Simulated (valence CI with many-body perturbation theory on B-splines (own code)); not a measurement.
**Og CV: E2 decay**

Level of theory: relativistic CI+MBPT: four valence electrons over a frozen Dirac-Fock core [Ne], a basis of 11 s, 11 p, 10 d, 8 f, 5 g, 2 h functions for each j, with the one-electron correlation potential Σ1 (screened to all orders), the two-electron term Σ2, the three-electron term Σ3, Breit, model QED; selected single and double excitations, second order for the rest, scaled by the run's own slope (own B-spline code, finite nucleus).

No measured spectrum was set against this ion. As an estimate, large intervals hold to a few tenths of a per cent, small ones and those within an open d or f shell to about a per cent. Among the levels kept, up to 900 cm⁻¹ of a level comes from second order outside the variational space, and about a tenth of that is noise between levels of different J, which matters for small intervals. The start configuration was taken from a lighter ion of the sequence.

Lines 51 to 80 of 80 in falling wavelength, among levels below 109770 × 10³ cm⁻¹, chosen from the decays that carry over 1 % of a level's rate. Wavelengths and rates use the calculated energies. Electric multipoles are in the length gauge, E1 and E2 with the static RPA response of the core. S is in atomic units (e²a₀⁴ for E2 and M2, e²a₀⁶ for E3), for M1 in squared Bohr magnetons. Weak lines are less certain than strong ones. Lines between different terms over intervals too small for the method are left out, as are lines whose strength nearly cancels. The highest levels of a list are the least certain.

Levels are named by their leading jj configuration (3d3/2^4 stands for four electrons in 3d with j = 3/2), which in mixed levels can hold well under half, so a name can repeat and another be missing. Letters in brackets count levels of one name in rising energy.

| λ vac (nm) | Upper | Lower | Type | A (s⁻¹) | S (a.u.) |
| --- | --- | --- | --- | --- | --- |
| 0.2237 | (3s 3p1/2 3d5/2^2) J=3 [a] | (3s^2 3p1/2 3d5/2) J=3 | E2 | 1.72e+11 | 6.03e-05 |
| 0.2235 | (3s 3p1/2 3d3/2 3d5/2) J=3 [b] | (3s^2 3p1/2 3d3/2) J=2 | E2 | 3.90e+11 | 1.36e-04 |
| 0.2235 | (3p1/2^2 3d3/2 3d5/2) J=3 | (3s 3p1/2^2 3d3/2) J=2 | E2 | 2.31e+11 | 8.05e-05 |
| 0.2235 | (3s 3p1/2 3d5/2^2) J=4 [b] | (3s^2 3p1/2 3d5/2) J=3 | E2 | 7.10e+11 | 3.18e-04 |
| 0.2233 | (3s 3p1/2 3d3/2 3d5/2) J=4 [b] | (3s^2 3p1/2 3d3/2) J=2 | E2 | 4.24e+11 | 1.89e-04 |
| 0.2232 | (3s 3p1/2 3d5/2^2) J=3 [b] | (3s^2 3p1/2 3d5/2) J=2 | E2 | 6.29e+11 | 2.18e-04 |
| 0.2231 | (3s 3p1/2^2 3d5/2) J=2 | (3s^2 3p1/2^2) J=0 | E2 | 4.70e+11 | 1.16e-04 |
| 0.2230 | (3s 3p1/2 3d5/2^2) J=2 [b] | (3s^2 3p1/2 3d5/2) J=3 | E2 | 5.57e+11 | 1.37e-04 |
| 0.2230 | (3s 3p1/2 3d3/2 3d5/2) J=2 [c] | (3s^2 3p1/2 3d3/2) J=2 | E2 | 4.10e+11 | 1.01e-04 |
| 0.2229 | (3p1/2^2 3d5/2^2) J=2 | (3s 3p1/2^2 3d5/2) J=2 | E2 | 5.99e+11 | 1.47e-04 |
| 0.2229 | (3p1/2^2 3d3/2 3d5/2) J=3 | (3s 3p1/2^2 3d3/2) J=1 | E2 | 1.49e+11 | 5.11e-05 |
| 0.2227 | (3p1/2^2 3d3/2 3d5/2) J=2 | (3s 3p1/2^2 3d3/2) J=2 | E2 | 1.15e+11 | 2.80e-05 |
| 0.2227 | (3s 3p1/2 3d5/2^2) J=1 [a] | (3s^2 3p1/2 3d5/2) J=2 | E2 | 5.14e+11 | 7.54e-05 |
| 0.2226 | (3s 3p1/2 3d5/2^2) J=0 | (3s^2 3p1/2 3d5/2) J=2 | E2 | 3.74e+11 | 1.82e-05 |
| 0.2226 | (3p1/2^2 3d5/2^2) J=4 | (3s 3p1/2^2 3d5/2) J=3 | E2 | 4.89e+11 | 2.15e-04 |
| 0.2225 | (3p1/2^2 3d3/2 3d5/2) J=4 | (3s 3p1/2^2 3d3/2) J=2 | E2 | 3.54e+11 | 1.55e-04 |
| 0.2225 | (3s 3p1/2 3d3/2 3d5/2) J=1 [b] | (3s^2 3p1/2 3d3/2) J=2 | E2 | 4.51e+11 | 6.60e-05 |
| 0.2223 | (3s 3p1/2 3d3/2 3d5/2) J=0 | (3s^2 3p1/2 3d3/2) J=2 | E2 | 4.81e+11 | 2.33e-05 |
| 0.2222 | (3s 3p1/2 3p3/2 3d5/2) J=0 | (3s^2 3p1/2 3p3/2) J=2 | E2 | 4.58e+11 | 2.22e-05 |
| 0.2221 | (3p1/2^2 3d3/2 3d5/2) J=2 | (3s 3p1/2^2 3d3/2) J=1 | E2 | 2.58e+11 | 6.23e-05 |
| 0.2217 | (3p1/2^2 3d5/2^2) J=2 | (3s 3p1/2^2 3d5/2) J=3 | E2 | 1.55e+11 | 3.70e-05 |
| 0.2216 | (3p1/2^2 3d3/2 3d5/2) J=1 | (3s 3p1/2^2 3d3/2) J=1 | E2 | 3.44e+11 | 4.92e-05 |
| 0.2215 | (3s 3p1/2 3d5/2^2) J=1 [b] | (3s^2 3p1/2 3d5/2) J=3 | E2 | 3.07e+11 | 4.38e-05 |
| 0.2210 | (3p1/2^2 3d5/2^2) J=0 | (3s 3p1/2^2 3d5/2) J=2 | E2 | 7.18e+11 | 3.38e-05 |
| 0.1874 | (3s 3p1/2^2 4p1/2) J=0 | (3s 3p1/2^2 3p3/2) J=2 | E2 | 3.06e+12 | 6.32e-05 |
| 0.1867 | (3s^2 3p1/2 4p1/2) J=0 | (3s^2 3p1/2 3p3/2) J=2 | E2 | 3.15e+12 | 6.37e-05 |
| 0.1005 | (3s^2 3p1/2 4p3/2) J=2 | (3s^2 3p1/2^2) J=0 | E2 | 1.57e+12 | 7.21e-06 |
| 0.09670 | (3s 3p1/2^2 4d3/2) J=2 | (3s^2 3p1/2^2) J=0 | E2 | 1.55e+13 | 5.86e-05 |
| 0.09610 | (3s^2 3p1/2 4f5/2) J=2 | (3s^2 3p1/2^2) J=0 | E2 | 2.61e+13 | 9.56e-05 |
| 0.09449 | (3s 3p1/2^2 4d5/2) J=2 | (3s^2 3p1/2^2) J=0 | E2 | 1.15e+13 | 3.88e-05 |

The calculation behind this took 2.1 min on one thread of Arm Neoverse V1. The host was shared with other jobs.
